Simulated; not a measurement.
Reaction (redistribution): `B[CH2][GaH][CH3]` + `N#[C][GeH2][SH]` → `[CH3][GaH][GeH2][C]#N` + `BCS`

Gas-phase electronic energies from the program, PBE0-D4/def2-TZVP geometries. CBS: MP2 limit from def2 TZ/QZ plus the TZ coupled-cluster correction, frozen cores. Functionals use def2-TZVPP. B3LYP here is the variant with VWN-RPA as its local correlation; programs differ in this. For Ga, Ge outer-core shells are correlated without core-valence functions, which leaves a few kJ/mol of doubt a bond. Scalar relativity is left out up to krypton. Each species was taken in one conformer, which may not be the lowest.

`B[CH2][GaH][CH3]`:

Cartesian coordinates in Å:
```
B 1.704 -0.552 0.520
C 0.399 -1.211 0.886
Ga -0.798 -0.413 -0.539
C -1.075 1.526 -0.624
H 1.954 0.562 0.894
H 2.473 -1.083 -0.235
H 0.294 -2.289 0.767
H -0.110 -0.834 1.781
H -1.517 -1.438 -1.490
H -0.329 1.956 -1.301
H -0.932 1.992 0.353
H -2.062 1.786 -1.010
```

`N#[C][GeH2][SH]`:

Cartesian coordinates in Å:
```
N 0.527 -1.828 1.877
C 0.108 -1.037 1.153
Ge -0.563 0.305 -0.059
S 0.634 0.279 -1.911
H -0.464 1.639 0.684
H -1.991 -0.083 -0.434
H 1.750 0.725 -1.311
```

`[CH3][GaH][GeH2][C]#N`:

Cartesian coordinates in Å:
```
C 0.696 -1.064 1.563
Ga -0.957 -0.559 0.642
Ge -0.823 0.885 -1.347
C 1.046 1.306 -1.614
N 2.179 1.503 -1.693
H 1.567 -0.562 1.143
H 0.839 -2.146 1.484
H 0.621 -0.827 2.628
H -2.386 -1.032 1.095
H -1.268 0.243 -2.671
H -1.514 2.254 -1.229
```

`BCS`:

```xyz
8

B    -0.431   -0.939    0.148
C    -0.159    0.471   -0.431
S     1.044    1.547    0.390
H     0.253   -1.424    1.003
H    -1.333   -1.578   -0.313
H    -1.101    1.020   -0.534
H     0.161    0.284   -1.470
H     1.566    0.619    1.206
```

```tsv
level	ΔE (kcal/mol)	difference from CCSD(T)/CBS
PBE0-D4	18.3	-1.3
B3LYP-D4	18.0	-1.6
ωB97X-V	18.2	-1.4
ωB97M-V	18.9	-0.7
B2PLYP	19.3	-0.3
PBE	17.8	-1.8
r2SCAN	19.6	0.0
PBE0	18.1	-1.5
B3LYP	17.6	-2.0
MP2/def2-TZVPP	22.1	2.5
SCS-MP2/def2-TZVPP	20.9	1.3
CCSD(T)/def2-TZVPP	20.3	0.7
HF/def2-QZVPP	17.6	-2.0
MP2/def2-QZVPP	21.7	2.1
HF/CBS(def2)	17.6	-2.0
MP2/CBS(def2)	21.4	1.8
CCSD(T)/CBS	19.6	0
```

Largest T1 diagnostic among the species: 0.013.

In def2-TZVPP, CCSD(T) changes the Hartree–Fock value by +2.6 kcal/mol (the triples alone add +0.7 kcal/mol) and MP2 changes it by +4.4 kcal/mol.

CCSD(T)/CBS has its own doubt, a few kJ/mol and more with outer-core shells, so smaller differences from it don't rank the levels.

Wall-clock times of runs on species here (7 to 12 atoms): PBE0-D4/def2-TZVPP single point (4 runs), 1.5 to 3 s each on 2 to 4 threads, plus one NVIDIA H100 GPU for one of the runs; B97M-V/def2-TZVPP single point (2 runs), 4.2 to 8 s each on 2 threads; MP2/def2-QZVPP single point (4 runs), 6.5 to 23 s each on 2 to 4 threads, plus one NVIDIA H100 GPU for one of the runs; PBE0-D4/def2-TZVP vibrational analysis (2 runs), 61 to 62 s each on 2 threads. They ran on various AMD EPYC, Arm Neoverse and Intel Xeon processors. The hosts and some GPUs were shared, and the program was a development build.
